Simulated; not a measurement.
The numbers below are computed, except where a source is named.
Kinetic energies: the exact non-interacting value of the Kohn-Sham orbitals and orbital-free approximations, as 100 (|E| - |E exact|)/|E exact|, negative where the magnitude is too small. Species: Dy64+ [He]; Co4+ [Ar] 3d5; Cn [Rn] 5f14 6d10 7s2; Cu [Ar] 3d10 4s1. Level of theory: non-relativistic Kohn-Sham, exchange-only B88, spin-polarised, spherical densities, point nucleus (a radial shooting solver on a logarithmic mesh with Libxc functionals). Every spin shell is full or empty, so the densities are truly spherical. Functionals are evaluated on that one density, not self-consistently.

| functional | Dy64+ | Co4+ | Cn | Cu |
|---|---|---|---|---|
| exact (hartree) | 4314.51 | 1377.63 | 40937.9 | 1639.28 |
| Thomas-Fermi | -8.27 | -6.48 | -4.13 | -6.46 |
| von Weizsacker | 0.00 | -48.39 | -68.40 | -50.07 |
| TF + vW/9 | +2.84 | -0.75 | -0.62 | -0.91 |
| LC94 | +2.33 | 0.00 | +0.04 | -0.15 |
| APBEK | +2.17 | +0.10 | +0.05 | -0.06 |
| Perdew 92 | +2.86 | -0.74 | -0.61 | -0.90 |
| LKT | +62.73 | +24.85 | +14.03 | +23.63 |
| PG1 | +55.42 | +19.80 | +10.90 | +18.71 |
| DePristo-Kress | +3.04 | -0.08 | -0.20 | -0.23 |

Timing: 4 timed runs behind this took 0.07 to 0.41 s of wall time each, on one thread (processor not recorded).
